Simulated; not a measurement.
Reactions of `N#C[Si](F)(F)F`.

Gas-phase electronic energies from the program, PBE0-D4/def2-TZVP geometries. CCSD(T)/CBS adds triple-zeta CCSD(T) − MP2 to the extrapolated MP2 energy (def2 sets, frozen cores). This one scheme is used for every species. Functionals use def2-TZVPP. Elements past krypton have def2 core potentials. For Br, Ge, I, Sn outer-core shells are correlated without core-valence functions, which leaves a few kJ/mol of doubt a bond. Scalar relativity is left out up to krypton. Each species was taken in one conformer, which may not be the lowest.

```csv
reaction,ωB97M-V (eV),B2PLYP (eV),CCSD(T)/CBS(def2) (eV)
`N#C[Si](F)(F)F` + `C[CH](O)[SnH3]` → `F[Si](F)(F)[SnH3]` + `CC(O)C#N`,-0.23,-0.20,-0.14
`N#C[Si](F)(F)F` + `CO[SiH](F)OC` → `CO[Si](F)(C#N)OC` + `F[SiH](F)F`,-0.24,-0.23,-0.24
`N#C[Si](F)(F)F` + `CCCCS` → `F[Si](F)(F)CS` + `CCCC#N`,-0.15,-0.10,-0.07
`N#C[Si](F)(F)F` + `Cl[SiH2]I` → `F[Si](F)(F)I` + `N#C[SiH2]Cl`,0.01,0.03,0.04
`N#C[Si](F)(F)F` + `C=CS[Si](F)(F)F` → `F[Si](F)(F)S[Si](F)(F)F` + `C=CC#N`,-0.76,-0.74,-0.72
`N#C[Si](F)(F)F` + `N#C[SiH](C#N)C#N` → `N#C[Si](C#N)(C#N)C#N` + `F[SiH](F)F`,0.17,0.14,0.15
`N#C[Si](F)(F)F` + `C=C(O)Br` → `F[Si](F)(F)Br` + `C=C(O)C#N`,-1.10,-1.08,-1.09
`N#C[Si](F)(F)F` + `C[SiH]([GeH3])C#N` → `N#C[Si](F)(F)C#N` + `C[SiH](F)[GeH3]`,0.48,0.47,0.50
`N#C[Si](F)(F)F` + `C=CS` → `C=CS[Si](F)(F)F` + `C#N`,-0.35,-0.25,-0.33
`N#C[Si](F)(F)F` + `CB(N)Br` → `C[Si](F)(F)C#N` + `NB(F)Br`,0.04,0.08,0.14
```

Largest T1 diagnostic: 0.015, for `N#C[Si](C#N)(C#N)C#N`.

Wall times of runs on species here (3 to 15 atoms): PBE0-D4/def2-TZVPP single point (29 runs), 0.3 to 24 s each on 2 to 4 threads, plus one NVIDIA H100 GPU for 5 of the runs; PBE0-D4/def2-TZVP vibrational analysis (24 runs), 3.6 s to 5.5 min each on 2 to 4 threads, plus one NVIDIA H100 GPU for 2 of the runs. They ran on various AMD EPYC, Arm Neoverse and Intel Xeon processors (where recorded). Some hosts and some GPUs were shared, so the times are rough. The program was a development build.
